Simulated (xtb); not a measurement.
xtb input (GFN2-xTB):

```bash
xtb mol.xyz --gfn 2 --ohess tight --chrg -1 --uhf 0
```
mol.xyz:
```
4

Si    -0.04008771    -0.01541863     0.48742766
F     -1.30297902    -0.84630234    -0.04460797
Cl    -0.35261338     1.81400995    -0.17898385
Cl     1.57107720    -0.96480165    -0.17968024
```

Output:

```
           -------------------------------------------------
          |                Calculation Setup                |
           -------------------------------------------------

           -------------------------------------------------
          |                 G F N 2 - x T B                 |
           -------------------------------------------------

        Reference                      10.1021/acs.jctc.8b01176
      * Hamiltonian:
        H0-scaling (s, p, d)           1.850000    2.230000    2.230000
        zeta-weighting                 0.500000
      * Dispersion:
        s8                             2.700000
        a1                             0.520000
        a2                             5.000000
        s9                             5.000000
      * Repulsion:
        kExp                           1.500000    1.000000
        rExp                           1.000000
      * Coulomb:
        alpha                          2.000000
        third order                    shell-resolved
        anisotropic                    true
        a3                             3.000000
        a5                             4.000000
        cn-shift                       1.200000
        cn-exp                         4.000000
        max-rad                        5.000000

          ...................................................
          :                      SETUP                      :
          :.................................................:
          :  # basis functions                  34          :
          :  # atomic orbitals                  31          :
          :  # shells                           11          :
          :  # electrons                        26          :
          :  max. iterations                   250          :
          :  Hamiltonian                  GFN2-xTB          :
          :  restarted?                      false          :
          :  GBSA solvation                  false          :
          :  PC potential                    false          :
          :  electronic temp.          300.0000000     K    :
          :  accuracy                    1.0000000          :
          :  -> integral cutoff          0.2500000E+02      :
          :  -> integral neglect         0.1000000E-07      :
          :  -> SCF convergence          0.1000000E-05 Eh   :
          :  -> wf. convergence          0.1000000E-03 e    :
          :  Broyden damping             0.4000000          :
          :  net charge                         -1          :
          :  unpaired electrons                  0          :
          ...................................................

 iter      E             dE          RMSdq      gap      omega  full diag
   1    -15.8906705 -0.158907E+02  0.184E+01    4.10       0.0  T
   2    -15.8968307 -0.616021E-02  0.113E+01    4.26       1.0  T
   3    -15.8981749 -0.134415E-02  0.176E+00    4.42       1.0  T
   4    -15.8984699 -0.295024E-03  0.502E-01    4.47       1.0  T
   5    -15.8985935 -0.123648E-03  0.324E-01    4.47       1.0  T
   6    -15.8986268 -0.332369E-04  0.164E-01    4.47       1.0  T
[...]
     4  17 Cl   0.771 --     1 Si   0.725
 ---------------------------------------------------------------------------

Topologies differ in total number of bonds
Writing topology from bond orders to xtbtopo.mol

molecular dipole:
                 x           y           z       tot (Debye)
 q only:       -0.649      -0.477       1.368
   full:       -0.503      -0.377       0.104       1.618
molecular quadrupole (traceless):
                xx          xy          yy          xz          yz          zz
 q only:       -2.763       4.174      -6.115       0.606       0.472       8.878
  q+dip:       -1.417       4.336      -4.881       0.823       0.557       6.298
   full:       -0.461       3.883      -3.568       0.086       0.058       4.029

           -------------------------------------------------
          |                Geometry Summary                 |
           -------------------------------------------------

      molecular mass/u    :      117.9897770
   center of mass at/Å    :        0.1484227       0.1192320      -0.0073889
  moments of inertia/u·Å² :        0.1084689E+03   0.2198392E+03   0.2883724E+03
rotational constants/cm⁻¹ :        0.1554144E+00   0.7668164E-01   0.5845785E-01

           -------------------------------------------------
          |               Frequency Printout                |
           -------------------------------------------------
 projected vibrational frequencies (cm⁻¹)
eigval :       -0.00    -0.00    -0.00     0.00     0.00     0.00
eigval :      113.67   177.00   226.61   269.95   315.97   645.52
 reduced masses (amu)
   1: 30.65   2: 31.29   3: 32.13   4: 33.10   5: 28.43   6: 29.92   7: 33.09   8: 26.49
   9: 27.19  10: 28.96  11: 29.87  12: 22.84
 IR intensities (km·mol⁻¹)
   1:  3.86   2:  2.14   3:  3.55   4:  7.19   5:  2.62   6:  5.64   7:  0.00   8:  7.26
   9:  4.55  10:182.05  11: 88.58  12:174.93
 Raman intensities (Ä⁴*amu⁻¹)
   1:  0.00   2:  0.00   3:  0.00   4:  0.00   5:  0.00   6:  0.00   7:  0.00   8:  0.00
   9:  0.00  10:  0.00  11:  0.00  12:  0.00
 output can be read by thermo (or use thermo option).
 writing <g98.out> molden fake output.
 recommended (thermochemical) frequency scaling factor: 1.0
           -------------------------------------------------
          |             Thermodynamic Functions             |
           -------------------------------------------------

cs  symmetry found (for desy threshold:  0.10E+00) used in thermo

          ...................................................
          :                      SETUP                      :
          :.................................................:
          :  # frequencies                           6      :
          :  # imaginary freq.                       0      :
          :  linear?                             false      :
          :  only rotor calc.                    false      :
          :  symmetry                               cs      :
          :  rotational number                       1      :
          :  scaling factor                  1.0000000      :
Note: The following floating-point exceptions are signalling: IEEE_UNDERFLOW_FLAG IEEE_DENORMAL
normal termination of xtb
          :  rotor cutoff                   50.0000000 cm⁻¹ :
          :  imag. cutoff                  -20.0000000 cm⁻¹ :
          :.................................................:

    mode    ω/cm⁻¹     T·S(HO)/kcal·mol⁻¹    T·S(FR)/kcal·mol⁻¹   T·S(vib)
   ------------------------------------------------------------------------
       1    113.67    -0.95567 ( 96.39%)    -0.81305 (  3.61%)    -0.95052
       2    177.00    -0.70358 ( 99.37%)    -0.68193 (  0.63%)    -0.70344
       3    226.61    -0.56818 ( 99.76%)    -0.60877 (  0.24%)    -0.56827
       4    269.95    -0.47600 ( 99.88%)    -0.55693 (  0.12%)    -0.47610
   ------------------------------------------------------------------------

   temp. (K)  partition function   enthalpy   heat capacity  entropy
                                   cal/mol     cal/K/mol   cal/K/mol   J/K/mol
 298.15  VIB   11.4                 1771.442      9.875     10.759
         ROT  0.200E+06              888.752      2.981     27.241
         INT  0.228E+07             2660.194     12.856     38.000
         TR   0.124E+28             1481.254      4.968     40.193
         TOT                        4141.4483    17.8244    78.1929   327.1593

       T/K    H(0)-H(T)+PV         H(T)/Eh          T*S/Eh         G(T)/Eh
   ------------------------------------------------------------------------
    298.15    0.659982E-02    0.105837E-01    0.371520E-01   -0.265683E-01
   ------------------------------------------------------------------------

         :::::::::::::::::::::::::::::::::::::::::::::::::::::
         ::                  THERMODYNAMIC                  ::
         :::::::::::::::::::::::::::::::::::::::::::::::::::::
         :: total free energy         -15.926688169281 Eh   ::
         ::.................................................::
         :: total energy              -15.900119842717 Eh   ::
         :: zero point energy           0.003983844241 Eh   ::
         :: G(RRHO) w/o ZPVE           -0.030552170805 Eh   ::
         :: G(RRHO) contrib.           -0.026568326564 Eh   ::
         :::::::::::::::::::::::::::::::::::::::::::::::::::::

optimized geometry written to: xtbopt.xyz

           -------------------------------------------------
          | TOTAL ENERGY              -15.900119842717 Eh   |
          | TOTAL ENTHALPY            -15.889536180526 Eh   |
          | TOTAL FREE ENERGY         -15.926688169281 Eh   |
          | GRADIENT NORM               0.000156739116 Eh/α |
          | HOMO-LUMO GAP               4.288369613001 eV   |
           -------------------------------------------------

------------------------------------------------------------------------
------------------------------------------------------------------------
 total:
 SCF:
 ANC optimizer:
 analytical hessian:
```
